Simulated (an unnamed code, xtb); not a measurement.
Molecule: C3H7O (charge +1, singlet). It need not be the lowest isomer of its formula. SMILES: CCC=[OH+]
Geometry from a B3LYP-D3(BJ)/def2-TZVP (unnamed code) optimisation:
```
C
H 1 1.1035
H 1 1.1035 2 101.90
C 1 1.4528 2 105.14 3 109.49
O 4 1.2615 1 125.07 2 126.44
H 5 0.9822 4 113.80 1 0.00
H 4 1.0896 5 113.22 6 180.00
C 1 1.5220 2 113.24 3 -121.97
H 8 1.0880 1 109.50 2 57.69
H 8 1.0925 9 106.82 1 121.36
H 8 1.0925 9 106.82 10 117.28
```
Charge +1, spin multiplicity 1.

Harmonic wavenumbers from GFN2-xTB (xtb, at its own minimum), cm⁻¹: 195, 232, 246, 563, 600, 791, 940, 957, 1010, 1040, 1078, 1129, 1138, 1259, 1289, 1327, 1419, 1468, 1491, 1565, 2854, 2907, 2967, 3034, 3039, 3084, 3158.

Task: Give the harmonic wavenumbers at B3LYP-D3(BJ)/def2-TZVP (unnamed code, finite differences of forces, unscaled).

Result: 159, 239, 249, 562, 633, 829, 875, 1012, 1012, 1096, 1140, 1237, 1262, 1346, 1390, 1429, 1457, 1499, 1505, 1616, 2974, 2976, 3039, 3101, 3138, 3156, 3564 cm⁻¹. Zero-point energy 60.7 kcal/mol.

Task: From these and the geometry, give the ideal-gas thermochemistry at 298.15 K and 1 atm (rigid rotor, harmonic oscillator).

Result: Point group Cs, rotational symmetry number 1. Rotational constants 15.79, 5.769, 4.456 GHz. S(trans) 38.15, S(rot) 24.19, S(vib) 7.83, S(elec, spin only) 0.00, S 70.2 cal/(mol K). H(298) - H(0) 3.79 kcal/mol; G - E(el) 43.6 kcal/mol.
